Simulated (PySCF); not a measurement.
ClK, charge -1, doublet, at the geometry of the source list (a state made from the parent by changing its charge; the spin is typed, not shown lowest); B3LYP/6-31G*, IEF-PCM(tetrahydrofuran) (PySCF).

Here is a job for PySCF.
```python
from pyscf import gto, scf, dft, solvent

mol = gto.Mole()
mol.atom = '''
    K    -0.77170000   -0.72380000   -0.74420000
    Cl    0.77170000    0.72380000    0.74420000
'''
mol.basis = '6-31g*'
mol.charge = -1
mol.spin = 1
mol.verbose = 4
mol.build()

mf = dft.UKS(mol)
mf.xc = 'b3lyp'
mf = mf.PCM()
mf.with_solvent.method = 'IEF-PCM'
mf.with_solvent.eps = 7.4257
mf.with_solvent.vdw_scale = 1.0
mf.kernel()
mf.analyze()
```

The log (banner, timings and long lists left out):

```
PySCF version 2.14.0

[INPUT] verbose = 4
[INPUT] num. atoms = 2
[INPUT] num. electrons = 37
[INPUT] charge = -1
[INPUT] spin (= nelec alpha-beta = 2S) = 1
[INPUT] symmetry False subgroup None
[INPUT] Mole.unit = angstrom
[INPUT] Symbol           X                Y                Z      unit          X                Y                Z       unit  Magmom
[...]
nuclear repulsion = 66.0684951101287
number of shells = 18
number of NR pGTOs = 126
number of NR cGTOs = 40
basis = 6-31g*
ecp = {}

******** <class 'pyscf.solvent._attach_solvent.PCMUKS'> ********
method = PCMUKS
initial guess = minao
damping factor = 0
level_shift factor = 0
DIIS = <class 'pyscf.scf.diis.CDIIS'>
diis_start_cycle = 1
diis_space = 8
diis_damp = 0
SCF conv_tol = 1e-09
SCF conv_tol_grad = None
SCF max_cycles = 50
direct_scf = True
direct_scf_tol = 1e-13
number electrons alpha = 19  beta = 18
XC library pyscf.dft.libxc version 7.1.2
    S. Lehtola, C. Steigemann, M. J. T. Oliveira, and M. A. L. Marques,  SoftwareX 7, 1–5 (2018)
XC functionals = b3lyp
    P. J. Stephens, F. J. Devlin, C. F. Chabalowski, and M. J. Frisch,  J. Phys. Chem. 98, 11623 (1994)
radial grids:
    Treutler-Ahlrichs [JCP 102, 346 (1995); DOI:10.1063/1.469408] (M4) radial grids

becke partition: Becke, JCP 88, 2547 (1988); DOI:10.1063/1.454033
pruning grids: <function nwchem_prune>
grids dens level: 3
symmetrized grids: False
atomic radii adjust function: <function treutler_atomic_radii_adjust>
small_rho_cutoff = 0
******** <class 'pyscf.solvent.pcm.PCM'> (In testing) ********

WARN: PCM is an experimental feature. It is still in testing.
Features and APIs may be changed in the future.

lebedev_order = 29 (302 grids per sphere)
eps = 7.4257
frozen = False
Set gradient conv threshold to 3.16228e-05
tot grids = 38920
PCM E_diel = -0.00108757593302988
Solvent Energy = -0.00108757593302988
init E= -1060.0230734857

PCM E_diel = -0.0848060346679957
Solvent Energy = -0.0848060346679957
cycle= 1 E= -1060.19724010253  delta_E= -0.174  |g|= 0.271  |ddm|= 0.744
PCM E_diel = -0.0653490572388977
Solvent Energy = -0.0653490572388977
cycle= 2 E= -1060.19517413099  delta_E= 0.00207  |g|= 0.298  |ddm|= 0.902
PCM E_diel = -0.0733792185349915
Solvent Energy = -0.0733792185349915
cycle= 3 E= -1060.25079067542  delta_E= -0.0556  |g|= 0.00874  |ddm|= 0.444
PCM E_diel = -0.0725699976278057
Solvent Energy = -0.0725699976278057
cycle= 4 E= -1060.25115174041  delta_E= -0.000361  |g|= 0.00365  |ddm|= 0.0636
PCM E_diel = -0.0723202651861339
Solvent Energy = -0.0723202651861339
cycle= 5 E= -1060.25125111571  delta_E= -9.94e-05  |g|= 0.00168  |ddm|= 0.0351
PCM E_diel = -0.0720496970277356
Solvent Energy = -0.0720496970277356
cycle= 6 E= -1060.25128301937  delta_E= -3.19e-05  |g|= 7.91e-05  |ddm|= 0.0336
PCM E_diel = -0.0720427464313885
Solvent Energy = -0.0720427464313885
cycle= 7 E= -1060.25128304574  delta_E= -2.64e-08  |g|= 1.29e-05  |ddm|= 0.00103
PCM E_diel = -0.07204371764991
Solvent Energy = -0.07204371764991
cycle= 8 E= -1060.25128304639  delta_E= -6.51e-10  |g|= 1.71e-06  |ddm|= 0.000145
PCM E_diel = -0.0720437204951789
Solvent Energy = -0.0720437204951789
Extra cycle  E= -1060.2512830464  delta_E= -1.21e-11  |g|= 8.69e-07  |ddm|= 1.53e-05
converged SCF energy = -1060.2512830464  <S^2> = 0.75004973  2S+1 = 2.0000497
**** SCF Summaries ****
Total Energy =                       -1060.251283046403159
Nuclear Repulsion Energy =              66.068495110128723
One-electron Energy =                -1600.161773178830572
Two-electron Energy =                  473.914038742793991
Two-electron Coulomb Energy =          535.926496636155662
DFT Exchange-Correlation Energy =      -62.012457893361685
**** MO energy ****
                             alpha | beta                alpha | beta
[...]
To work with the spin densities directly, `use mulliken_meta_spin()` only printing them here.

 ** Mulliken spin pop alpha/beta on meta-lowdin orthogonal AOs **
 ** Mulliken Spin Density (per AO)  **
spin_pop of  0 K 1s        0.00000
spin_pop of  0 K 2s        0.00003
spin_pop of  0 K 3s        0.00035
spin_pop of  0 K 4s        0.84661
spin_pop of  0 K 5s        0.00298
spin_pop of  0 K 2px       0.00000
spin_pop of  0 K 2py       0.00000
spin_pop of  0 K 2pz       0.00000
spin_pop of  0 K 3px       0.00001
spin_pop of  0 K 3py       0.00000
spin_pop of  0 K 3pz       0.00000
spin_pop of  0 K 4px       0.03900
spin_pop of  0 K 4py       0.03442
spin_pop of  0 K 4pz       0.03633
spin_pop of  0 K 5px       0.00023
spin_pop of  0 K 5py       0.00020
spin_pop of  0 K 5pz       0.00021
spin_pop of  0 K 3dxy      0.00013
spin_pop of  0 K 3dyz      0.00012
spin_pop of  0 K 3dz^2    -0.00001
spin_pop of  0 K 3dxz      0.00014
spin_pop of  0 K 3dx2-y2   -0.00001
spin_pop of  1 Cl 1s        0.00000
spin_pop of  1 Cl 2s        0.00000
spin_pop of  1 Cl 3s        0.01619
spin_pop of  1 Cl 4s        0.01148
spin_pop of  1 Cl 2px       0.00000
spin_pop of  1 Cl 2py       0.00000
spin_pop of  1 Cl 2pz       0.00000
spin_pop of  1 Cl 3px       0.00345
spin_pop of  1 Cl 3py       0.00301
spin_pop of  1 Cl 3pz       0.00319
spin_pop of  1 Cl 4px       0.00068
spin_pop of  1 Cl 4py       0.00060
spin_pop of  1 Cl 4pz       0.00063
spin_pop of  1 Cl 3dxy      0.00000
spin_pop of  1 Cl 3dyz      0.00000
spin_pop of  1 Cl 3dz^2     0.00000
spin_pop of  1 Cl 3dxz      0.00000
spin_pop of  1 Cl 3dx2-y2    0.00000
 ** Mulliken Spin Density (per atom)  **
spin density of  0 K =      0.96075
spin density of  1 Cl =      0.03925
 ** Mulliken pop alpha/beta on meta-lowdin orthogonal AOs **
 ** Mulliken pop       alpha | beta **
[...]
In total            19.00000 | 18.00000
 ** Mulliken atomic charges   ( Nelec_alpha | Nelec_beta ) **
charge of  0K =     -0.04521  (    10.00298      9.04223 )
charge of  1Cl =     -0.95479  (     8.99702      8.95777 )

WARN: System has nonzero charge -1; the dipole moment is origin-dependent.
Location of origin: [0. 0. 0.]

Dipole moment(X, Y, Z, Debye):  0.29525,  0.28052,  0.28650
```
